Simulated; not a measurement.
## Which is lower?

Two relaxed structures of C2H5NSi, singlet (PBE0-D4/def2-TZVP; forces vanish, vibrations not checked).

A:

```xyz
9
angstrom
N 0.9985 1.8968 -1.7075
C 0.3846 1.0586 -0.8699
C -0.1262 0.2739 -0.0992
Si -0.8764 -0.8963 1.0525
H 0.7849 1.7854 -2.6866
H 1.0512 2.8604 -1.4155
H -2.3539 -0.7376 1.1072
H -0.5715 -2.2881 0.6305
H -0.3301 -0.6738 2.4163
```

B:

```
atom    x (Å)    y (Å)    z (Å)
  N1   0.5005   1.8351  -1.5143
  C2   0.6421   0.8637  -0.7988
  C3   0.7728  -0.1005   0.0742
 Si4  -0.7009  -0.8044   0.9414
  H5   0.3389   1.6742  -2.5042
  H6   1.7743  -0.4735   0.2652
  H7  -1.9154  -0.1009   0.4575
  H8  -0.8315  -2.2604   0.6650
  H9  -0.5809  -0.6335   2.4140
```

Program: an electronic-structure code. Basis: def2-TZVPP. Cores are frozen in the correlated methods. B3LYP uses VWN-RPA correlation.

(1) Which structure is lower at CCSD(T), and by how much? (An estimate is asked for; the value comes from the calculation.)

No T1 diagnostic of these runs exceeds 0.015.

Answers

(1) By the calculation: B, by 0.407 eV (electronic energy, against the other). By their contacts, A is C₂H₅NSi (NC#C[SiH3]) and B is C₂H₅NSi (N=C=C[SiH3]).

All methods give the same order:

```csv
method,E(B) − E(A) (eV)
PBE-D4,-0.561
r2SCAN-D4,-0.550
PBE0-D4,-0.490
B3LYP-D4,-0.491
wB97M-V,-0.445
HF,-0.338
MP2,-0.333
CCSD,-0.374
CCSD(T),-0.407
```

For scale, one of the runs: CCSD(T)/def2-TZVPP, 205 basis functions, launched by `dft run in.yaml --threads 2 --pin off --events-out ev --progress --plain --max-ram 4352MiB`. Time: 57 s of wall clock on 2 CPU threads of an Intel Xeon Platinum 8175M; the host was shared. Peak host memory: 2.6 GiB.
